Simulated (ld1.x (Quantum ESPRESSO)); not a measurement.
# Pseudopotential generation for K: RRKJ, LDA (PZ), scalar-relativistic.

- Element: K
- Generator: ld1.x (Quantum ESPRESSO) 7.5
- Type: norm-conserving RRKJ (Kleinman–Bylander form)
- Functional: LDA (PZ)
- Relativity: scalar-relativistic
- Frozen core: [Ar]
- Valence charge: 1
- Reference configuration: 4s0.5 4p0.5
- Partial waves: 4p (bound): rc 3.25 bohr; 3d channel at 0.2 Ry: rc 2.75 bohr; 4s (bound): rc 3.25 bohr
- Local potential: the s channel
- Core correction: none

All-electron outer shells of the reference configuration (LDA (PZ), scalar-relativistic, ld1.x):

```json
{"shell": "3p", "level (eV)": "-19.59", "outermost node (bohr)": "0.45", "outermost maximum (bohr)": "1.15"}
{"shell": "4s", "level (eV)": "-2.79", "outermost node (bohr)": "1.58", "outermost maximum (bohr)": "3.98"}
{"shell": "4p", "level (eV)": "-1.16", "outermost node (bohr)": "1.87", "outermost maximum (bohr)": "5.71"}
```

Is a potential produced?

No. ld1.x (Quantum ESPRESSO) 7.5 stopped with "compute_chi: n is too large": the Bessel-function wave could not be built (negative determinant in compute_phi), and the routine for χ then failed on it.

The run behind this lasted 0.74 s of wall time on one thread (processor not recorded).
